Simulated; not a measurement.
A set of 12 reactions (group exchange), with CCSD(T)/CBS values in kJ/mol:

```
                                                                         reaction     ΔE
                        `N[SiH](F)CCl` + `C[SiH2]N` → `N[SiH2]C[SiH](N)F` + `CCl`  -27.9
                                                `COCCC#N` + CH₄ → `CCCOC` + `C#N`   31.1
                                        `FC[SiH2]CI` + `BS` → `FC[SiH2]BS` + `CI`   17.2
                                 `C[S][Zn][F]` + CH₃NH₂ → `N[CH2][Zn][F]` + CH₃SH  105.6
                                    `N[AsH2]` + `C[SiH3]` → `[SiH3]C[AsH2]` + NH₃  -17.4
                  `C[SiH2]/C(F)=C\F` + `[GaH3]` → `F/C=[C](/F)[GaH2]` + `C[SiH3]`   -8.8
                                            `C=C/C=C\C` + CH₄ → `C/C=C\C` + `C=C`   34.9
       `C[B](C)[GeH3]` + `[AlH2][CH2][AlH2]` → `[AlH2][CH]([AlH2])[GeH3]` + `CBC`  -12.2
                        `[SiH3]CC[SiH3]` + `FCCCl` → `FC([SiH3])CCl` + `CC[SiH3]`   17.1
                                     `CB[SiH](O)I` + `C=O` → `CBC=O` + `O[SiH2]I`   -6.1
`O[SiH2]O[Si](F)(Cl)Cl` + `[NH2][SnH3]` → `[NH2][SnH2][SiH2]O` + `O[Si](F)(Cl)Cl`  100.4
      `C[O][Al]([NH2])[Cl]` + `FCC[SiH3]` → `[NH2][Al]([Cl])[CH2][SiH3]` + `COCF`  109.7
```

Isolated molecules relaxed with PBE0-D4/def2-TZVP; ΔE leaves out vibrations. CCSD(T)/CBS is the MP2 limit (def2-TZVPP, def2-QZVPP) plus CCSD(T) − MP2 in def2-TZVPP, frozen cores. This one scheme is used for every species. Double bonds are as drawn, so ΔE can hold a change between cis and trans. Functionals use def2-TZVPP. B3LYP here is the variant with VWN-RPA as its local correlation; programs differ in this. def2 core potentials past Kr. For As, Ga, Ge, I, Sn outer-core shells are correlated without core-valence functions, which leaves a few kJ/mol of doubt a bond. Scalar relativity is left out up to krypton. Each species was taken in one conformer, which may not be the lowest.

**Question.** Give the mean, mean absolute and largest difference (level minus CCSD(T)/CBS, kJ/mol) for: B3LYP-D4, ωB97M-V, B2PLYP, PBE, PBE0, B3LYP, MP2/def2-TZVPP, SCS-MP2/def2-TZVPP, CCSD/def2-TZVPP, CCSD(T)/def2-TZVPP, HF/def2-QZVPP, HF/CBS(def2), MP2/CBS(def2), CCSD/CBS(def2). (Best estimate.)

**Answer.** Computed: 
| level | mean | mean absolute | largest |
| --- | --- | --- | --- |
| B3LYP-D4 | 1.5 | 4.1 | 9.0 |
| ωB97M-V | 0.3 | 3.6 | 6.7 |
| B2PLYP | 1.4 | 4.1 | 9.7 |
| PBE | -2.4 | 9.7 | -27.9 |
| PBE0 | -0.7 | 6.2 | -14.8 |
| B3LYP | 1.5 | 6.1 | 14.9 |
| MP2/def2-TZVPP | 0.5 | 3.4 | -7.2 |
| SCS-MP2/def2-TZVPP | 1.3 | 4.0 | 14.2 |
| CCSD/def2-TZVPP | 0.7 | 2.7 | 12.6 |
| CCSD(T)/def2-TZVPP | -0.2 | 2.1 | -7.5 |
| HF/def2-QZVPP | 7.4 | 12.5 | 49.5 |
| HF/CBS(def2) | 7.5 | 12.6 | 49.9 |
| MP2/CBS(def2) | 0.7 | 2.6 | 6.9 |
| CCSD/CBS(def2) | 0.9 | 2.0 | 6.2 |

The largest T1 diagnostic in the set is 0.016, for `CBC=O` (customary mark 0.02).

CCSD(T)/CBS is a level of theory with its own doubt, and the functionals carry their triple-zeta basis error, so these figures describe this set and don't rank the functionals.

Wall-clock times of runs on species here (3 to 15 atoms): PBE0-D4/def2-TZVPP single point (46 runs), 0.25 to 14 s each on 2 to 4 threads, plus one NVIDIA H100 GPU for 2 of the runs; B97M-V/def2-TZVPP single point (32 runs), 0.85 to 24 s each on 2 to 4 threads; wB97M-V/def2-TZVPP single point (46 runs), 0.9 to 29 s each on 2 to 4 threads, plus one NVIDIA H100 GPU for 2 of the runs; PBE0-D4/def2-TZVP relaxation (46 runs), 0.85 s to 2.2 min each on 2 to 4 threads, plus one NVIDIA H100 GPU for 3 of the runs; MP2/def2-QZVPP single point (32 runs), 3.6 to 47 s each on 2 to 4 threads, plus one NVIDIA H100 GPU for 3 of the runs; PBE0-D4/def2-TZVP vibrational analysis (32 runs), 1.7 s to 5.1 min each on 2 to 4 threads. They ran on various AMD EPYC, Arm Neoverse and Intel Xeon processors (where recorded). Some hosts and some GPUs were shared, and the program was a development build.
